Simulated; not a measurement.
Results of a calculation; reference values are marked as such.
Species: Cm3+. Configuration: [Rn] 5f6.75 7p0.25 (fractional occupations, a model configuration).

Level of theory: scalar-relativistic Kohn-Sham, SCAN, spin-polarised, spherical densities, finite nucleus; open shells are filled with parallel spins first (spin-orbit coupling, left out, can overturn this in heavy ions); meta-GGA in the generalised Kohn-Sham scheme; Fermi nuclear charge, rms radius 5.8153 fm (a radial shooting solver on a logarithmic mesh with Libxc functionals).

Energy parts (eV):
total: -849066.22
kinetic: 1016091.82
electron-nucleus: -2162604.95
Hartree: 311345.63
exchange-correlation: -13898.73

Orbitals (lengths in bohr, moments of r in powers of bohr; <r^-3> diverges for s and p1/2; r(max) is where P^2 peaks):
| orbital | occ. | eigenvalue (eV) | <r^4> | <r^-3> | r(max) |
|---|---|---|---|---|---|
| 1s up | 1 | -128863.8 | 1.558e-07 | - | 0.007508 |
| 1s down | 1 | -128863.8 | 1.558e-07 | - | 0.007508 |
| 2s up | 1 | -24558.38 | 0.00002085 | - | 0.04516 |
| 2s down | 1 | -24558.32 | 0.00002085 | - | 0.04516 |
| 2p up | 3 | -20096.34 | 0.00001986 | 57080 | 0.03908 |
| 2p down | 3 | -20096.29 | 0.00001986 | 57080 | 0.03908 |
| 3s up | 1 | -6325.073 | 0.0007326 | - | 0.1281 |
| 3s down | 1 | -6324.331 | 0.0007324 | - | 0.1281 |
| 3p up | 3 | -5094.413 | 0.0009045 | 14090 | 0.1319 |
| 3p down | 3 | -5093.561 | 0.0009043 | 14090 | 0.1319 |
| 3d up | 5 | -4090.708 | 0.0007047 | 1500 | 0.1083 |
| 3d down | 5 | -4089.944 | 0.0007045 | 1500 | 0.1083 |
| 4s up | 1 | -1682.587 | 0.01445 | - | 0.2848 |
| 4s down | 1 | -1681.969 | 0.01445 | - | 0.2849 |
| 4p up | 3 | -1279.881 | 0.02048 | 3792 | 0.3062 |
| 4p down | 3 | -1279.324 | 0.02047 | 3790 | 0.3062 |
| 4d up | 5 | -896.3211 | 0.02550 | 371.9 | 0.3089 |
| 4d down | 5 | -895.6366 | 0.02545 | 371.8 | 0.3090 |
| 4f up | 7 | -500.2295 | 0.02750 | 84.46 | 0.2666 |
| 4f down | 7 | -499.1445 | 0.02738 | 84.47 | 0.2667 |
| 5s up | 1 | -405.2097 | 0.2481 | - | 0.5859 |
| 5s down | 1 | -402.5095 | 0.2471 | - | 0.5854 |
| 5p up | 3 | -278.7703 | 0.4091 | 931.4 | 0.6537 |
| 5p down | 3 | -275.2905 | 0.4094 | 939.2 | 0.6514 |
| 5d up | 5 | -150.4560 | 0.7997 | 76.61 | 0.7312 |
| 5d down | 5 | -146.1697 | 0.8135 | 77.21 | 0.7278 |
| 5f up | 6.75 | -34.1723 | 5.334 | 8.948 | 0.9171 |
| 6s up | 1 | -82.6340 | 5.714 | - | 1.232 |
| 6s down | 1 | -80.6629 | 6.065 | - | 1.236 |
| 6p up | 3 | -52.2801 | 13.16 | 151.5 | 1.470 |
| 6p down | 3 | -50.3494 | 13.68 | 149.8 | 1.479 |
| 7p up | 0.25 | -17.2217 | 380.2 | 26.70 | 3.598 |

The highest occupied level is 7p up at -17.222 eV. Summed over all electrons, <r^2> = 53.34 bohr^2, which gives a Langevin (diamagnetic) susceptibility term of -42.2 x 10^-6 cm^3/mol. The spin density at the nucleus is -13.55 e/bohr^3 (1s 0.15, 2s -5.33, 3s -26.75, 4s 24.68, 5s -72.98, 6s 66.68). The electron density at the nucleus is 9.646e+06 e/bohr^3 (large components only).

Empty levels of this run are not shown, since the potential may be unsettled where no density lies.

Run time: the run behind this took 0.49 s of wall time on one thread (processor not recorded).
